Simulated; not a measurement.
Reactions of Cl2FH3Si2, SMILES `F[SiH2][SiH](Cl)Cl`.

Program: an electronic-structure code. Geometries: PBE0-D4/def2-TZVP. ΔE: electronic, gas phase. CCSD(T)/CBS is the MP2 limit (def2-TZVPP, def2-QZVPP) plus CCSD(T) − MP2 in def2-TZVPP, frozen cores. This one scheme is used for every species, atoms too. DFT in def2-TZVPP. No spin–orbit coupling; open shells (•) take unrestricted orbitals. Spin–orbit coupling would lower the free atoms: a little for Cl, F, Si. def2 core potentials past Kr. Bonds to Ge, Nb are less sure, by a few kJ/mol each and by 10 to 20 or more in all where they break to atoms, as the def2 sets lack core-valence functions. Scalar relativity is left out up to krypton. Each species was taken in one conformer, which may not be the lowest.

```json
{"reaction": "`F[SiH2][SiH](Cl)Cl` + `[OH][GeH3]` → `Cl[SiH](Cl)[O][GeH3]` + `F[SiH3]`", "HF/CBS(def2) (kcal/mol)": "-40.8", "MP2/CBS(def2) (kcal/mol)": "-37.0", "PBE-D4 (kcal/mol)": "-28.2", "CCSD(T)/CBS(def2) (kcal/mol)": "-35.3"}
{"reaction": "`F[SiH2][SiH](Cl)Cl` + `[CH3][Nb](=[O])([OH])[OH]` → `O[SiH2][SiH](Cl)Cl` + `[CH3][Nb](=[O])([OH])[F]`", "HF/CBS(def2) (kcal/mol)": "1.1", "MP2/CBS(def2) (kcal/mol)": "1.3", "PBE-D4 (kcal/mol)": "-1.0", "CCSD(T)/CBS(def2) (kcal/mol)": "1.1"}
{"reaction": "`F[SiH2][SiH](Cl)Cl` + acetic acid → `CC(=O)O[SiH2]F` + dichlorosilane", "HF/CBS(def2) (kcal/mol)": "-30.9", "MP2/CBS(def2) (kcal/mol)": "-28.0", "PBE-D4 (kcal/mol)": "-19.7", "CCSD(T)/CBS(def2) (kcal/mol)": "-26.6"}
{"reaction": "`F[SiH2][SiH](Cl)Cl` + HCl → `Cl[SiH2][SiH](Cl)Cl` + H–F", "HF/CBS(def2) (kcal/mol)": "10.6", "MP2/CBS(def2) (kcal/mol)": "4.7", "PBE-D4 (kcal/mol)": "5.1", "CCSD(T)/CBS(def2) (kcal/mol)": "6.1"}
{"reaction": "`F[SiH2][SiH](Cl)Cl` → 2 Cl• + F• + 3 H• + 2 Si•", "HF/CBS(def2) (kcal/mol)": "470.7", "MP2/CBS(def2) (kcal/mol)": "637.5", "PBE-D4 (kcal/mol)": "620.8", "CCSD(T)/CBS(def2) (kcal/mol)": "622.7"}
{"reaction": "`F[SiH2][SiH](Cl)Cl` + `N[SiH](F)F` → `F[SiH](F)N[SiH](Cl)Cl` + `F[SiH3]`", "HF/CBS(def2) (kcal/mol)": "-22.3", "MP2/CBS(def2) (kcal/mol)": "-21.8", "PBE-D4 (kcal/mol)": "-14.6", "CCSD(T)/CBS(def2) (kcal/mol)": "-20.0"}
{"reaction": "`F[SiH2][SiH](Cl)Cl` + `O[SiH2]F` → `F[SiH2]O[SiH2]F` + dichlorosilane", "HF/CBS(def2) (kcal/mol)": "-41.3", "MP2/CBS(def2) (kcal/mol)": "-35.0", "PBE-D4 (kcal/mol)": "-26.4", "CCSD(T)/CBS(def2) (kcal/mol)": "-33.7"}
{"reaction": "`F[SiH2][SiH](Cl)Cl` + H₂O → `O[SiH2][SiH](Cl)Cl` + H–F", "HF/CBS(def2) (kcal/mol)": "11.1", "MP2/CBS(def2) (kcal/mol)": "8.4", "PBE-D4 (kcal/mol)": "8.2", "CCSD(T)/CBS(def2) (kcal/mol)": "8.8"}
{"reaction": "`F[SiH2][SiH](Cl)Cl` + `O[SiH2]F` → `O[SiH](F)[SiH](Cl)Cl` + `F[SiH3]`", "HF/CBS(def2) (kcal/mol)": "1.3", "MP2/CBS(def2) (kcal/mol)": "0.4", "PBE-D4 (kcal/mol)": "-0.2", "CCSD(T)/CBS(def2) (kcal/mol)": "0.4"}
{"reaction": "`F[SiH2][SiH](Cl)Cl` → `F[SiH2]Cl` + `[SiH]Cl`", "HF/CBS(def2) (kcal/mol)": "36.7", "MP2/CBS(def2) (kcal/mol)": "45.4", "PBE-D4 (kcal/mol)": "44.3", "CCSD(T)/CBS(def2) (kcal/mol)": "42.1"}
```

Largest T1 diagnostic: 0.022, for `[CH3][Nb](=[O])([OH])[OH]`.

Wall times of runs on species here (2 to 11 atoms): PBE-D4/def2-TZVPP single point (21 runs), 0.2 to 4.5 s each on 2 to 4 threads, plus one NVIDIA H100 GPU for one of the runs; PBE0-D4/def2-TZVPP single point (21 runs), 0.15 to 5.5 s each on 2 to 4 threads, plus one NVIDIA H100 GPU for one of the runs; CCSD(T)/def2-QZVPP single point (8 runs), 0.75 to 29 s each on 2 to 4 threads, plus one NVIDIA H100 GPU for 2 of the runs; CCSD(T)/def2-TZVPP single point (21 runs), 0.25 s to 7.8 min each on 2 to 4 threads, plus one NVIDIA H100 GPU for 2 of the runs; PBE0-D4/def2-TZVP relaxation (21 runs), 0.65 to 56 s each on 2 to 4 threads, plus one NVIDIA H100 GPU for one of the runs; PBE0-D4/def2-TZVP vibrational analysis (19 runs), 0.8 s to 4.9 min each on 2 to 4 threads. They ran on various AMD EPYC, Arm Neoverse and Intel Xeon processors (where recorded). Some hosts and some GPUs were shared, and the program was a development build.
